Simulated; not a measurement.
Relaxation of C4H7FSi (13 atoms, charge 0, multiplicity 1), to a largest force component of 0.02 eV/Å in at most 50 steps.

The calculation used an electronic-structure code, RKS PBE-D4/def2-SVP.

```xyz
13
Properties=species:S:1:pos:R:3:forces:R:3
C 0.283 -2.302 1.384 -3.13 3.76 0.00
C 0.141 -0.968 1.288 3.22 -2.91 3.30
C 0.016 0.329 1.212 -0.39 3.28 0.88
Si 0.480 1.244 -0.311 -2.65 -0.17 -0.60
C -0.624 0.675 -1.756 0.71 1.06 0.54
F 0.079 2.797 -0.034 0.15 0.69 0.14
H 1.214 -2.731 1.581 2.13 -1.46 -0.21
H -0.540 -1.468 0.600 -1.75 -2.79 -2.85
H -0.234 0.930 2.131 0.08 -0.34 -0.46
H 1.849 1.124 -0.624 1.90 -0.02 -0.38
H -0.442 -0.365 -1.968 0.22 -1.05 -0.48
H -1.674 0.789 -1.502 -0.70 0.06 0.38
H -0.462 1.308 -2.645 0.22 -0.10 -0.27
```

Q: Where does it end, and by what steps?

A: It converged. The force dipped under the threshold on the way, but the program's further checks kept it going. After 43 steps the energy has fallen by 3.959 eV; H8 moved furthest, 1.44 Å. Parted: C2–H8. Joined: C1–H8.

| step | energy less start (eV) | largest force component (eV/Å) | accepted |
| --- | --- | --- | --- |
| 0 | 0.0000 | 3.760 | yes |
| 2 | -1.3078 | 2.804 | yes |
| 4 | -2.4441 | 1.916 | yes |
| 6 | -3.3951 | 2.455 | yes |
| 8 | -3.7847 | 0.873 | yes |
| 10 | -3.8660 | 0.471 | yes |
| 12 | -3.8925 | 0.374 | yes |
| 14 | -3.9153 | 0.200 | yes |
| 16 | -3.9241 | 0.108 | yes |
| 18 | -3.9273 | 0.253 | yes |
| 20 | -3.9323 | 0.338 | yes |
| 22 | -3.9431 | 0.170 | yes |
| 24 | -3.9405 | 0.259 | no |
| 26 | -3.9455 | 0.215 | no |
| 28 | -3.9517 | 0.086 | yes |
| 30 | -3.9533 | 0.115 | yes |
| 32 | -3.9526 | 0.183 | no |
| 34 | -3.9572 | 0.016 | yes |
| 36 | -3.9582 | 0.040 | yes |
| 38 | -3.9586 | 0.039 | yes |
| 40 | -3.9588 | 0.032 | yes |
| 42 | -3.9590 | 0.028 | yes |
| 43 | -3.9590 | 0.016 | yes |

```xyz
13
Properties=species:S:1:pos:R:3
C -0.283 -2.054 1.168
C 0.130 -0.805 1.225
C 0.534 0.451 1.226
Si 0.318 1.540 -0.284
C -0.282 0.553 -1.753
F -0.794 2.704 0.073
H 0.390 -2.864 0.839
H -1.309 -2.331 1.463
H 0.998 0.866 2.142
H 1.599 2.274 -0.565
H 0.495 -0.167 -2.080
H -1.193 -0.024 -1.494
H -0.518 1.220 -2.606
```

Whether the end is a true minimum wasn't checked by a vibrational analysis.

The run took 79 s on 2 threads of AMD EPYC 7R43 64-Core Processor (Zen 3), on a shared host, peak memory 0.18 GiB.
